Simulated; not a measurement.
Born–Oppenheimer molecular dynamics of CH₇NSi₂ (11 atoms, charge 0, multiplicity 1). It starts at the highest image of a converged band. Of that band: The profile has 2 maxima (images 5, 7) with wells between them (image 6): this band takes more than one step, which may be the mechanism or a detour left from its start path. A vibrational analysis at the climbing image gives one clearly imaginary mode, 1365i cm⁻¹: a first-order saddle point.

The calculation used RKS PBE-D4/def2-SVP.

| Quantity | Value |
| --- | --- |
| ensemble | NVE (velocity Verlet) |
| time step | 0.5 fs |
| steps asked | 200 |
| starting velocities drawn for | 300 K |
| seed | 6254 |

First frame:

```xyz
11
Properties=species:S:1:pos:R:3
C -1.161 -0.049 -0.558
Si -0.287 -0.349 1.098
N 1.295 -0.086 0.343
Si 0.514 0.359 -1.443
H -1.853 0.816 -0.534
H -1.700 -0.921 -0.977
H -0.475 -1.717 1.704
H -0.585 0.670 2.173
H 2.223 0.126 0.722
H 1.501 -0.778 -0.886
H 0.595 1.871 -1.623
```

Problem. What does the run give?

Solution. All steps were run.

```
steps done                                               : 200
time covered                                             : 100 fs
mean temperature over the second half                    : 787 K
spread of the potential energy over the second half      : 16.3 meV per atom
mean potential energy of the second half above the start : -51.6 meV per atom
```

The conserved energy stayed within 0.4 meV per atom of its start (net change -0.37 meV per atom), so the integration is sound. The system heated up, since it started high on the potential surface and ran downhill. A run of 0.1 ps of so small a system gives no equilibrium averages. The orbitals stay closed-shell, which can raise the energy where a bond breaks towards radicals; this wasn't checked here.

Problem. What happens to the structure?

Solution. The step under study would form N3–H10 and break Si4–H10. These pairs go: N3–H10 1.43 → 1.00 Å, Si4–H10 1.61 → 2.69 Å. In the last frame they stand as after the step (other bonds may differ from the relaxed reactants and products). It ends as one piece, CH7NSi2. Pairs count as bonded within 1.25 times the sum of covalent radii (0.12 Å more for H–H). This is one draw of velocities; another would differ in detail.

Problem. How do temperature and energy run in time?

Solution. 
| time (fs) | T (K) | potential energy less start (eV) | conserved less start (meV/atom) |
| --- | --- | --- | --- |
| 0.0 | 300 | 0.000 | 0.00 |
| 5.0 | 216 | 0.099 | 0.10 |
| 10.0 | 547 | -0.289 | -0.18 |
| 15.0 | 976 | -0.788 | -0.12 |
| 20.0 | 1282 | -1.145 | -0.25 |
| 25.0 | 1055 | -0.880 | -0.21 |
| 30.0 | 768 | -0.547 | -0.18 |
| 35.0 | 702 | -0.471 | -0.24 |
| 40.0 | 787 | -0.569 | -0.28 |
| 45.0 | 623 | -0.378 | -0.16 |
| 50.0 | 890 | -0.689 | -0.21 |
| 55.0 | 806 | -0.589 | -0.08 |
| 60.0 | 903 | -0.705 | -0.29 |
| 65.0 | 752 | -0.527 | -0.05 |
| 70.0 | 626 | -0.382 | -0.21 |
| 75.0 | 826 | -0.613 | -0.06 |
| 80.0 | 762 | -0.540 | -0.28 |
| 85.0 | 927 | -0.731 | -0.10 |
| 90.0 | 806 | -0.592 | -0.32 |
| 95.0 | 962 | -0.773 | -0.19 |
| 100.0 | 929 | -0.735 | -0.37 |

Run time: 4.9 min on 2 threads of Arm Neoverse V2, with other jobs on the host, peak memory 0.13 GiB.
